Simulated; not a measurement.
CH₃N₂S, charge -1, singlet, at a GFN2-xTB geometry (a state made from the parent by changing its charge) (a gas-phase anion, deprotonated thiourea). Base run: B3LYP/aug-cc-pVDZ.

The input:
Input:
```yaml
crystal:
  periodic: [false, false, false]
  atoms:
    - {symbol: N, position_ang: [0.91593820, -1.01982025, 0.87564826]}
    - {symbol: C, position_ang: [0.03254071, -0.30981541, 0.26927437]}
    - {symbol: N, position_ang: [-1.30698194, -0.64004469, 0.52338340]}
    - {symbol: S, position_ang: [0.25125975, 1.00873979, -0.79375255]}
    - {symbol: H, position_ang: [1.85824927, -0.67763911, 0.69333554]}
    - {symbol: H, position_ang: [-1.41986191, -1.59427313, 0.84109213]}
    - {symbol: H, position_ang: [-1.91648140, -0.38997733, -0.24325456]}
basis:
  gaussian:
    orbitals: aug-cc-pVDZ
hamiltonian:
  xc: b3lyp
total_charge: -1
```

The base run was repeated with changes; each row names its change, and settings that it needs were set with it.

| change | ΔE vs base (eV) | <S^2> |
|---|---|---|
| base | 0.00 | 0.000 |
| reference = unrestricted | 0.00 | 0.000 |
| charge = -1; multiplicity = 3 | 3.26 | 2.007 |
| charge = 1; multiplicity = 1 | [?] | 0.000 |
| charge = 0; multiplicity = 2 | [?] | [?] |
| charge = 0; multiplicity = 4 | 7.40 | 3.760 |
| charge = -2; multiplicity = 2; reference = restricted open-shell | 3.57 | 0.750 |
| charge = -1; multiplicity = 5 | 7.80 | 6.010 |
| charge = 0; multiplicity = 2; reference = restricted open-shell | 2.85 | 0.750 |
| charge = -1; multiplicity = 3; reference = restricted open-shell | [?] | 2.000 |
| charge = -2; multiplicity = 2 | 3.57 | 0.750 |

Q: Complete the blanks.

A: 
- charge = 1; multiplicity = 1, ΔE vs base (eV): 13.33
- charge = 0; multiplicity = 2, ΔE vs base (eV): 2.80
- charge = 0; multiplicity = 2, <S^2>: 0.761
- charge = -1; multiplicity = 3; reference = restricted open-shell, ΔE vs base (eV): 3.30

All states are at the same geometry, so the differences are vertical. Another spin state of an ion may lie lower. Anions depend strongly on diffuse functions, and one that lies above the neutral species isn't bound at this level: here the singlet anion is bound, while the triplet and quintet anions and the dianion are not. A row whose <S^2> is well above S(S+1) is a mixture of spin states.
